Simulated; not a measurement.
System: NO, net charge 0, doublet state. SMILES: [N][O]
Geometry: optimised at B3LYP-D3(BJ)/def2-TZVP.

Wanted: vertical ionisation energy (to the singlet state of charge +1; each state is the SCF solution reached for its spin; for the singlet the Hartree-Fock reference is unstable and T1 is 0.022), in eV. Correlated levels leave the core frozen unless marked. Open shells are spin-unrestricted. No spin-orbit coupling. Non-relativistic. CBS(X,Y): correlation extrapolated as X^-3; Hartree-Fock from the larger set.

```
level                                 program  vertical ionisation energy (eV)
------------------------------------  -------  -------------------------------
CAM-B3LYP/def2-TZVPD                  unnamed                            10.27
CCSD/aug-cc-pVDZ                      unnamed                              ___
CCSD/def2-TZVPPD                      unnamed                             9.63
CCSD(T)/CBS(aug-cc-pVTZ,aug-cc-pVQZ)  unnamed                             9.63
```

Question: What belongs in the gaps?

Answer: 
- CCSD/aug-cc-pVDZ, vertical ionisation energy (eV): 9.45
